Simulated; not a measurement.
Values are calculated unless marked as measured or tabulated.
The francium ion Fr2+, configuration [Hg] 6p5. Code: a radial shooting solver on a logarithmic mesh with Libxc functionals. Model: scalar-relativistic Kohn-Sham, LDA (Slater exchange, Perdew-Wang correlation), spin-polarised, spherical densities, point nucleus; open shells are filled with parallel spins first (spin-orbit coupling, left out, can overturn this in heavy ions).

Unscreened Slater integrals over Kohn-Sham orbitals (cm^-1). They are taken over the spin-up orbitals.

| integral | value |
|---|---|
| F0(6p,6p) | 92200 |
| F2(6p,6p) | 50475 |
| F0(6p,6s) | 100890 |
| G1(6p,6s) | 62978 |
| F0(6p,5d) | 112700 |
| F2(6p,5d) | 36992 |
| G1(6p,5d) | 12191 |
| G3(6p,5d) | 11143 |
| F0(6s,6s) | 113980 |
| F0(6s,5d) | 134360 |
| G2(6s,5d) | 25215 |
| F0(5d,5d) | 191170 |
| F2(5d,5d) | 101030 |
| F4(5d,5d) | 68311 |

Derived for the open shells (J is the average intra-shell exchange parameter used in DFT+U). 6p: J = F2/5 = 10090 cm^-1.

Run time: the calculation behind this took 0.52 s on one thread (processor not recorded).
